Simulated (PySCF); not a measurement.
A series of related molecules.

All values: PBE0/pcSseg-1 (PySCF) at GFN2-xTB geometries, gas phase, one conformer each.

**Question.** Rank by HOMO–LUMO gap, lowest first.
A. `CC(C)[P@H](=S)C[SiH3]`
B. `C=C[P@H](=S)C(C)C`
C. `CC(C)[PH](=S)C(C)C`
D. `C=C[P@@H](C[SiH3])=S`

**Answer.** D (5.63 eV), B (5.78 eV), A (6.89 eV), C (7.12 eV).

**Question.** Rank by the lowest Hirshfeld charge on any atom, lowest value first.
A. `CC(C)[PH](=S)C(C)C`
B. `C=C[P@H](=S)C[SiH3]`
C. `C=C[P@H](=S)C(C)C`

**Answer.** B (-0.323 e), A (-0.305 e), C (-0.295 e).

All values together:

```
               SMILES                     change    formula  μ (D)  HOMO (eV)  LUMO (eV)  lowest IAO charge (e)  highest IAO charge (e)  lowest Hirshfeld charge (e)  highest Hirshfeld charge (e)
CC(C)[P@H](=S)C[SiH3]                     parent  C4H13PSSi   4.27      -6.55       0.34             -0.773 (C)              +0.954 (P)                   -0.303 (S)                    +0.321 (P)
  CCC[P@H](=S)C[SiH3]        iPr replaced by nPr  C4H13PSSi   4.18      -6.58       0.36             -0.771 (C)              +0.963 (P)                   -0.302 (S)                    +0.322 (P)
   CC(C)[PH](=S)C(C)C    CH2SiH3 replaced by iPr    C6H15PS   4.55      -6.43       0.69             -0.618 (S)              +0.928 (P)                   -0.305 (S)                    +0.325 (P)
  C=C[P@H](=S)C[SiH3]      iPr replaced by vinyl   C3H9PSSi   4.42      -6.54      -0.91             -0.777 (C)              +0.987 (P)                   -0.323 (S)                   +0.317 (Si)
    C=C[P@H](=S)C(C)C  CH2SiH3 replaced by vinyl    C5H11PS   4.21      -6.59      -0.81             -0.604 (S)              +0.945 (P)                   -0.295 (S)                    +0.320 (P)
```

Conformers: `[CH3:1][CH:2]([CH3:3])[P@H:4](=[S:5])[CH2:6][SiH3:7]` with C1–C2–P4–S5 62°, C2–P4–C6–Si7 -163°; `[CH3:1][CH2:2][CH2:3][P@H:4](=[S:5])[CH2:6][SiH3:7]` with C1–C2–C3–P4 -62°, C2–C3–P4–S5 -44°, C3–P4–C6–Si7 -169°; `[CH3:1][CH:2]([CH3:3])[PH:4](=[S:5])[CH:6]([CH3:7])[CH3:8]` with C1–C2–P4–S5 -56°, C2–P4–C6–C7 69°; `[CH2:1]=[CH:2][P@H:3](=[S:4])[CH2:5][SiH3:6]` with C1–C2–P3–S4 -114°, C2–P3–C5–Si6 -169°; `[CH2:1]=[CH:2][P@H:3](=[S:4])[CH:5]([CH3:6])[CH3:7]` with C1–C2–P3–S4 5°, C2–P3–C5–C6 -167°.

**Question.** Give the shifts from the parent, `CC(C)[P@H](=S)C[SiH3]`.

**Answer.** 
| SMILES | change in μ (D) | change in HOMO (eV) | change in LUMO (eV) |
| --- | --- | --- | --- |
| CCC[P@H](=S)C[SiH3] | -0.09 | -0.03 | +0.02 |
| CC(C)[PH](=S)C(C)C | +0.28 | +0.12 | +0.35 |
| C=C[P@H](=S)C[SiH3] | +0.15 | +0.01 | -1.25 |
| C=C[P@H](=S)C(C)C | -0.06 | -0.04 | -1.15 |

Time and hardware: 5 timed runs behind this (PBE0/pcSseg-1 NMR shielding; inputs of 15 to 23 atoms) needed 27 to 60 s of wall time each (median 45 s), on one thread of Arm Neoverse V1 or Arm Neoverse V2 (where recorded). Some hosts were shared with other jobs, which can slow a run.
